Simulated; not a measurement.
Geometry optimisation, DFT LDA, scalar-relativistic, plane waves, PAW.

input.yaml

```yaml
crystal:
  lattice:
    - [6.87, 0.0, 0.0]
    - [3.435, 5.949595, 0.0]
    - [0.0, 0.0, 14.58843]
  atoms:
    - { symbol: Be, position: [0.0, 0.0, 0.0685475] }
    - { symbol: Be, position: [0.3333333, 0.0, 0.0685475] }
    - { symbol: Be, position: [0.6666667, 0.0, 0.0685475] }
    - { symbol: Be, position: [0.0, 0.3333333, 0.0685475] }
    - { symbol: Be, position: [0.3333333, 0.3333333, 0.0685475] }
    - { symbol: Be, position: [0.6666667, 0.3333333, 0.0685475] }
    - { symbol: Be, position: [0.0, 0.6666667, 0.0685475] }
    - { symbol: Be, position: [0.3333333, 0.6666667, 0.0685475] }
    - { symbol: Be, position: [0.6666667, 0.6666667, 0.0685475] }
    - { symbol: Be, position: [-0.1111111, 0.2222222, 0.1915364] }
    - { symbol: Be, position: [0.2222222, 0.2222222, 0.1915364] }
    - { symbol: Be, position: [0.5555556, 0.2222222, 0.1915364] }
    - { symbol: Be, position: [-0.1111111, 0.5555556, 0.1915364] }
    - { symbol: Be, position: [0.2222222, 0.5555556, 0.1915364] }
    - { symbol: Be, position: [0.5555556, 0.5555556, 0.1915364] }
    - { symbol: Be, position: [-0.1111111, 0.8888889, 0.1915364] }
    - { symbol: Be, position: [0.2222222, 0.8888889, 0.1915364] }
    - { symbol: Be, position: [0.5555556, 0.8888889, 0.1915364] }
    - { symbol: Be, position: [0.0, 0.0, 0.3145253] }
    - { symbol: Be, position: [0.3333333, 0.0, 0.3145253] }
    - { symbol: Be, position: [0.6666667, 0.0, 0.3145253] }
    - { symbol: Be, position: [0.0, 0.3333333, 0.3145253] }
    - { symbol: Be, position: [0.3333333, 0.3333333, 0.3145253] }
    - { symbol: Be, position: [0.6666667, 0.3333333, 0.3145253] }
    - { symbol: Be, position: [0.0, 0.6666667, 0.3145253] }
    - { symbol: Be, position: [0.3333333, 0.6666667, 0.3145253] }
    - { symbol: Be, position: [0.6666667, 0.6666667, 0.3145253] }
    - { symbol: Be, position: [0.0992524, 0.4313109, 0.4228303] }
basis:
  ecutwfc: 420.0
kpoints:
  mp_grid: { grid: [4, 4, 1] }
hamiltonian:
  xc: lda
scf:
  occupations: { method: gaussian, width: 0.15 }
  lower_state_search: "off"
relax:
  f_tol: 0.03
  max_steps: 60
  adjacent_minimum: "off"
  constraints: [{ sites: [0, 1, 2, 3, 4, 5, 6, 7, 8] }]
output:
  write_density: true
  write_potential: true
  elf: true
  volumetric_format: npy
```

Command:

```bash
$ dft run input.yaml --threads 2 --pin off --max-ram 5120MiB --backend cpu --events-out ev --progress --plain --runs-dir out
```

Q: Where does it end, and by what steps?

A: It converged. Limits of this set-up: coarse k mesh, thin slab, slab without dipole correction, a typed lattice constant that wasn't relaxed here. After 9 steps the energy has fallen by 0.268 eV; Be28 moved furthest, 0.41 Å.

| step | energy less start (eV) | largest force component (eV/Å) | accepted |
| --- | --- | --- | --- |
| 0 | 0.0000 | 0.666 | yes |
| 1 | -0.1561 | 0.254 | yes |
| 2 | -0.1686 | 0.548 | yes |
| 3 | -0.2033 | 0.179 | yes |
| 4 | -0.2348 | 0.155 | yes |
| 5 | -0.2429 | 0.106 | yes |
| 6 | -0.2623 | 0.131 | yes |
| 7 | -0.2578 | 0.286 | no |
| 8 | -0.2678 | 0.051 | yes |
| 9 | -0.2681 | 0.012 | yes |

```xyz
28
Lattice="6.8700 0.0000 0.0000 3.4350 5.9496 0.0000 0.0000 0.0000 14.5884" Properties=species:S:1:pos:R:3
Be 0.000 0.000 1.000
Be 2.290 0.000 1.000
Be 4.580 0.000 1.000
Be 1.145 1.983 1.000
Be 3.435 1.983 1.000
Be 5.725 1.983 1.000
Be 2.290 3.966 1.000
Be 4.580 3.966 1.000
Be 6.870 3.966 1.000
Be -0.170 1.224 2.736
Be 2.421 1.264 2.743
Be 4.569 1.429 2.791
Be 1.159 3.448 2.743
Be 3.361 3.262 2.777
Be 5.855 3.226 2.826
Be 2.377 5.225 2.791
Be 4.576 5.440 2.826
Be 6.773 5.233 2.841
Be -0.012 0.013 4.612
Be 2.285 0.069 4.675
Be 4.596 0.009 4.570
Be 1.040 1.923 4.249
Be 3.460 1.991 4.571
Be 5.730 1.966 4.612
Be 2.309 3.983 4.572
Be 4.605 3.981 4.569
Be 6.927 3.928 4.675
Be 1.891 2.410 5.904
```

Whether the end is a true minimum wasn't checked by a vibrational analysis.

Run time: 59 s on 2 threads of Intel(R) Xeon(R) 6975P-C (Granite Rapids) (shared host), peak memory 0.87 GiB.
